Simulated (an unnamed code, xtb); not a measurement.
PBE against B3LYP (VWN5) for C2H6Cl2Si (SMILES [SiH3][C@@H](Cl)CCl), multiplicity 1. Each level is taken at its own relaxed geometries (xtb for GFN2-xTB; the unnamed code for the rest; where no basis is named, def2-TZVP; DFT functionals carry a dispersion term only where D3 is named).

The structure compared is the lowest at B3LYP (VWN5) among those that both levels reach and that pass the checks made (modes over 15 cm⁻¹, clear bonding, no singlet with degenerate open orbitals and, where defined, T1 under 0.022 for singlets or 0.03 for open shells and <S²> within 0.1 of the pure value). It is a conformer of the mirror-image form, [SiH3][C@H](Cl)CCl; enantiomers have the same energies, bond lengths and frequencies, so the energy differences below come from conformation alone. Its geometry at PBE:

```xyz
11

Si     1.4897     0.3049    -0.1410
C     -0.1467    -0.6428     0.1498
Cl    -0.2485    -1.9255    -1.1385
C     -1.4261     0.1746     0.0554
Cl    -1.4619     1.4175     1.3619
H      1.3572     1.0636    -1.4208
H      2.5850    -0.7021    -0.2451
H      1.7791     1.2418     0.9846
H     -0.1178    -1.1827     1.1069
H     -1.4959     0.7062    -0.9014
H     -2.3142    -0.4555     0.1883
```
Charge 0, spin multiplicity 1.

```json
[
 {"quantity": "[SiH3][C@@H](Cl)CCl (C1) above [SiH3][C@H](Cl)CCl (C1) [another conformation, Cl–C–C–Cl torsions 67° against 175°] (kcal/mol)", "GFN2-xTB": "1.4", "PBE": "0.2", "B3LYP (VWN5)": "…"},
 {"quantity": "[SiH3][C@@H](Cl)CCl (C1) above [SiH3][C@H](Cl)CCl (C1) [another conformation, Cl–C–C–Cl torsions 73° against 175°] (kcal/mol)", "GFN2-xTB": "0.9", "PBE": "0.9", "B3LYP (VWN5)": "…"},
 {"quantity": "mean Cl–C bond (Å)", "GFN2-xTB": "1.785", "PBE": "1.812", "B3LYP (VWN5)": "…"},
 {"quantity": "mean C–C bond (Å)", "GFN2-xTB": "1.510", "PBE": "1.521", "B3LYP (VWN5)": "…"},
 {"quantity": "mean C–H bond (Å)", "GFN2-xTB": "1.091", "PBE": "1.098", "B3LYP (VWN5)": "…"},
 {"quantity": "mean C–Si bond (Å)", "GFN2-xTB": "1.924", "PBE": "1.913", "B3LYP (VWN5)": "…"},
 {"quantity": "mean Si–H bond (Å)", "GFN2-xTB": "1.460", "PBE": "1.493", "B3LYP (VWN5)": "…"},
 {"quantity": "highest mode (cm⁻¹)", "GFN2-xTB": "2984", "PBE": "3073", "B3LYP (VWN5)": "…"},
 {"quantity": "harmonic zero-point energy (kcal/mol)", "GFN2-xTB": "43.90", "PBE": "44.12", "B3LYP (VWN5)": "45.51"}
]
```

### Question
Estimate the withheld B3LYP (VWN5) values from the levels shown.

### Answer

- [SiH3][C@@H](Cl)CCl (C1) above [SiH3][C@H](Cl)CCl (C1) [another conformation, Cl–C–C–Cl torsions 67° against 175°] (kcal/mol), B3LYP (VWN5): 0.4
- [SiH3][C@@H](Cl)CCl (C1) above [SiH3][C@H](Cl)CCl (C1) [another conformation, Cl–C–C–Cl torsions 73° against 175°] (kcal/mol), B3LYP (VWN5): 1.1
- mean Cl–C bond (Å), B3LYP (VWN5): 1.818
- mean C–C bond (Å), B3LYP (VWN5): 1.520
- mean C–H bond (Å), B3LYP (VWN5): 1.088
- mean C–Si bond (Å), B3LYP (VWN5): 1.909
- mean Si–H bond (Å), B3LYP (VWN5): 1.479
- highest mode (cm⁻¹), B3LYP (VWN5): 3146

PBE − B3LYP (VWN5): [SiH3][C@@H](Cl)CCl (C1) above [SiH3][C@H](Cl)CCl (C1) [another conformation, Cl–C–C–Cl torsions 67° against 175°] (kcal/mol) -0.1; [SiH3][C@@H](Cl)CCl (C1) above [SiH3][C@H](Cl)CCl (C1) [another conformation, Cl–C–C–Cl torsions 73° against 175°] (kcal/mol) -0.1; mean Cl–C bond (Å) -0.006; mean C–C bond (Å) +0.001; mean C–H bond (Å) +0.009; mean C–Si bond (Å) +0.004; mean Si–H bond (Å) +0.014; highest mode (cm⁻¹) -73; harmonic zero-point energy (kcal/mol) -1.40.

Energy differences are electronic, without zero-point terms. The ab initio and DFT runs are restricted. Only some starts were tried; other isomers or loose complexes may lie lower. Modes are matched by rank, not by symmetry. 

B3LYP (VWN5) is itself an approximate functional, so these are differences between two approximations. Differences are taken before rounding.
Bonds are judged by distance (1.2 times the sum of covalent radii, 1.32 for bridging hydrogen, 1.5 where pieces are held stiffly; atoms across a flat four-ring of two O, N, S or halogen bridges, and doubly bridged s-block atoms, are not joined).
